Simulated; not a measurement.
Ac, configuration [Rn] 6d1 7s2. Calculated with a radial shooting solver on a logarithmic mesh with Libxc functionals: Dirac Kohn-Sham, BLYP, spin-unpolarised, spherical densities, finite nucleus; open shells fill j = l - 1/2 first; Fermi nuclear charge, rms radius 5.6697 fm.

Spin-orbit splittings of the eigenvalues, e(l+1/2) - e(l-1/2), with zeta = 2 splitting/(2l+1) and mean radii in bohr:

\begin{tabular}{lrrrrr}
shell & occ. & splitting (eV) & zeta (eV) & <r> j=l-1/2 & <r> j=l+1/2 \\ \hline
2p & 6 & 3250 & 2167 & 0.04832 & 0.05814 \\
3p & 6 & 742.1 & 494.7 & 0.1455 & 0.1632 \\
3d & 10 & 153.1 & 61.26 & 0.1410 & 0.1463 \\
4p & 6 & 190.1 & 126.7 & 0.3365 & 0.3724 \\
4d & 10 & 35.25 & 14.10 & 0.3710 & 0.3820 \\
4f & 14 & 8.877 & 2.536 & 0.3761 & 0.3817 \\
5p & 6 & 42.70 & 28.47 & 0.7479 & 0.8281 \\
5d & 10 & 6.175 & 2.470 & 0.9452 & 0.9749 \\
6p & 6 & 6.708 & 4.472 & 1.811 & 2.053 \\
6d & 1 & 0.3687 & 0.1475 & 3.486 & 3.709 \\
7p & 0 & 0.4619 & 0.3079 & 5.863 & 6.860 \\
\end{tabular}

The calculation behind this took 0.22 s (wall time) on one thread (processor not recorded).
